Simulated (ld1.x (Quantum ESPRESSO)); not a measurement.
## Scattering properties, PAW potential for thorium

| Property | Result |
| --- | --- |
| Element | Th |
| Generator | ld1.x (Quantum ESPRESSO) 7.5 |
| Type | PAW |
| Functional | PBE |
| Relativity | scalar-relativistic |
| Frozen core | [Xe] 4f14 5d10 |
| Valence charge | 12 |
| Reference configuration | 5f0 6s2 6p6 6d2 7s1.75 7p0.25 |
| Partial waves | 6s (bound): rcut 2.50, rcutus 2.85 bohr; 7s (bound): rcut 2.50, rcutus 2.85 bohr; 6p (bound): rcut 2.40, rcutus 2.80 bohr; 7p (bound): rcut 2.40, rcutus 2.80 bohr; 6d (bound): rcut 3.80, rcutus 4.25 bohr; 6d channel at 4.35 Ry: rcut 3.80, rcutus 4.25 bohr; 5f (bound, empty): rcut 1.15, rcutus 1.55 bohr; 5f channel at 0.05 Ry: rcut 1.15, rcutus 1.55 bohr |
| Local potential | all-electron potential smoothed inside 2.40 bohr (lloc = -1) |
| Core correction | Bessel-smoothed model core, default radius (core density twice the valence density) |
| Augmentation charge | PSQ, inside the norm-conserving radii |

The phase is arctan(r·u′/u) with u = r·R(r), unwrapped; energies in Ry, scanned from -5 to 5 Ry. A pole is an energy at which the radial function vanishes at the test radius. The pseudo phase is shifted by a multiple of π to meet the all-electron one at the reference energy, and phase errors are pseudo minus all-electron; the curves can meet again beyond the range given. Levels narrower than the energy grid can be missing from the lists of poles.

| channel | radius (bohr) | reference energy (Ry) | poles, all-electron | poles, pseudo | unbroken range about the reference energy with phases within 0.05 rad | phase error 1 Ry above the reference energy (rad) |
| --- | --- | --- | --- | --- | --- | --- |
| s | 4.62 | -0.34 | 0.10, 2.95 | 0.10, 2.98 | below 4.5 | +0.001 |
| p | 4.62 | -0.10 | -1.73, 0.82, 3.96 | -1.73, 0.82, 4.07 | below 2.1 | +0.000 |
| d | 4.62 | -0.25 | -0.09, 2.05 | -0.15, 1.04 | -0.3 to -0.2 | -1.932 |
| f | 4.62 | -0.30 | -0.29, 1.45, 4.03 | -0.29, 1.45, 4.04 | the whole range | -0.000 |

Phases in the d channel:

| E (Ry) | all-electron | pseudo |
| --- | --- | --- |
| -5.00 | 1.473 | 1.472 |
| -4.74 | 1.470 | 1.470 |
| -4.48 | 1.467 | 1.466 |
| -4.22 | 1.464 | 1.463 |
| -3.96 | 1.460 | 1.459 |
| -3.70 | 1.456 | 1.455 |
| -3.44 | 1.452 | 1.450 |
| -3.18 | 1.447 | 1.445 |
| -2.92 | 1.441 | 1.439 |
| -2.66 | 1.435 | 1.431 |
| -2.40 | 1.427 | 1.423 |
| -2.14 | 1.418 | 1.412 |
| -1.88 | 1.406 | 1.399 |
| -1.62 | 1.392 | 1.381 |
| -1.36 | 1.372 | 1.356 |
| -1.10 | 1.344 | 1.319 |
| -0.84 | 1.296 | 1.252 |
| -0.58 | 1.179 | 1.084 |
| -0.32 | -0.051 | -0.238 |
| -0.06 | -1.610 | -1.871 |
| 0.20 | -1.789 | -4.069 |
| 0.46 | -1.979 | -4.531 |
| 0.72 | -2.556 | -4.645 |
| 0.98 | -4.003 | -4.703 |
| 1.24 | -4.445 | -4.741 |
| 1.50 | -4.587 | -4.772 |
| 1.76 | -4.659 | -4.800 |
| 2.02 | -4.708 | -4.830 |
| 2.28 | -4.748 | -4.865 |
| 2.54 | -4.789 | -4.913 |
| 2.80 | -4.838 | -4.989 |
| 3.06 | -4.916 | -5.138 |
| 3.32 | -5.092 | -5.575 |
| 3.58 | -5.906 | -6.823 |
| 3.84 | -7.338 | -7.441 |
| 4.10 | -7.621 | -7.629 |
| 4.36 | -7.717 | -7.717 |
| 4.62 | -7.768 | -7.771 |
| 4.88 | -7.801 | -7.812 |

Time and hardware: the calculation behind this took 1.9 s of wall time on one thread (processor not recorded).
